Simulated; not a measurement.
Reaction (formal exchange of groups at the Al–O bond): `CC(C)(C)[O][AlH2]` + `CB(F)[SiH3]` → `CB(F)[SiH2][AlH2]` + `CC(C)(C)O`

Computed with an electronic-structure code on PBE0-D4/def2-TZVP structures; ΔE is electronic, products minus reactants. CCSD(T)/CBS adds triple-zeta CCSD(T) − MP2 to the extrapolated MP2 energy (def2 sets, frozen cores). Functionals use def2-TZVPP. Each species was taken in one conformer, which may not be the lowest.

```
             level  ΔE (kJ/mol)  difference from CCSD(T)/CBS
           PBE0-D4        106.9                        -16.9
           ωB97X-V        124.7                          0.9
               PBE        100.3                        -23.5
            r2SCAN        118.4                         -5.4
              PBE0        104.5                        -19.3
     HF/def2-TZVPP        138.3                         14.5
    MP2/def2-TZVPP        133.4                          9.6
CCSD(T)/def2-TZVPP        124.3                          0.5
     HF/def2-QZVPP        140.1                         16.3
    CCSD/CBS(def2)        125.6                          1.8
       CCSD(T)/CBS        123.8                            0
```

Largest T1 diagnostic among the species: 0.014.

The D4 term adds +4.3 kJ/mol with B3LYP and +2.4 kJ/mol with PBE0; it sums over pairs of atoms, weighted by their polarisabilities, and B3LYP, whose exchange is more repulsive, gets the larger term. In def2-TZVPP, CCSD(T) changes the Hartree–Fock value by −13.9 kJ/mol (the triples alone add −1.8 kJ/mol) and MP2 changes it by −4.9 kJ/mol.

B3LYP here is the variant with VWN-RPA as its local correlation; programs differ in this.

CCSD(T)/CBS has its own doubt, a few kJ/mol and more with outer-core shells, so smaller differences from it don't rank the levels.

Wall times of runs on species here (10 to 17 atoms): PBE0-D4/def2-TZVPP single point (4 runs), 2.8 to 11 s each on 2 to 4 threads, plus one NVIDIA H100 GPU for one of the runs; PBE0-D4/def2-TZVP vibrational analysis, 2.4 min on 2 threads. They ran on Arm Neoverse V1 or Arm Neoverse V2 (where recorded). Some hosts and some GPUs were shared, so the times are rough. The program was a development build.
